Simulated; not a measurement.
## Four-centre ligand exchange

Start structure (CH9NSSi, singlet), relaxed at PBE0-D4/def2-TZVP:

```
13
angstrom
Si -1.4964 -0.7675 -0.3394
S -0.4964 -1.4862 1.4159
H -1.0000 -1.3559 -1.6073
H -2.8933 -1.2789 -0.1740
H -1.6170 0.7092 -0.4214
H 1.7108 -0.5604 -0.4059
N 1.0178 0.1616 -0.5616
C 1.2907 1.3357 0.2547
H -1.5794 -2.0867 1.9349
H 1.0436 0.3904 -1.5476
H 0.4977 2.0700 0.1002
H 2.2527 1.8177 0.0439
H 1.2693 1.0511 1.3075
```

The step: SiH₄S ([SiH3][SH]) + CH₅N ([CH3][NH2]) → CH₇NSi ([CH3][NH][SiH3]) + H₂S; bonds formed: Si1–N7, S2–H6; bonds broken: Si1–S2, H6–N7. Program: an electronic-structure code. Basis: def2-TZVPP and def2-QZVPP. Cores are frozen in the correlated methods. Extrapolation: Hartree–Fock as exp(−7.88 √X), correlation as X^−2.97. Energies below are by CCSD(T) at an estimated basis limit (MP2 extrapolated from triple and quadruple zeta, plus CCSD(T) − MP2 in triple zeta).

Q: What are the electronic barrier and the energy of the step, from the start structure to the end structure? (To be estimated.)

A: The calculation gives: Barrier 91.7 kJ/mol; step energy 19.1 kJ/mol (uphill); reverse barrier, their difference, 72.6 kJ/mol. Barrier and step energy count from the start structure, the reverse barrier from the end structure.

The saddle point: One imaginary mode of 192i cm⁻¹.
| pair | start (Å) | saddle (Å) | end (Å) |
| --- | --- | --- | --- |
| Si1–N7 | 2.69 | 1.85 | 1.73 |
| S2–H6 | 3.01 | 1.86 | 1.36 |
| Si1–S2 | 2.14 | 2.95 | 4.27 |
| H6–N7 | 1.01 | 1.13 | 2.16 |

Zero-point energy (harmonic, PBE0-D4): ZPE is 265.8 kJ/mol at the start and 258.3 kJ/mol at the saddle, so the barrier goes from 91.7 to 84.2 kJ/mol.

T1 diagnostic: at most 0.011.

Labels in which every atom is bracketed show which atoms are joined, not bond orders.

For scale, one of the runs: CCSD(T)/def2-TZVPP, 272 basis functions, launched by `dft run in.yaml --threads 8 --pin off --events-out ev --progress --plain --max-ram 19148MiB`. Time: 58 s of wall clock on 8 CPU threads of an AMD EPYC 7R43; the host was shared. Peak host memory: 6.9 GiB.
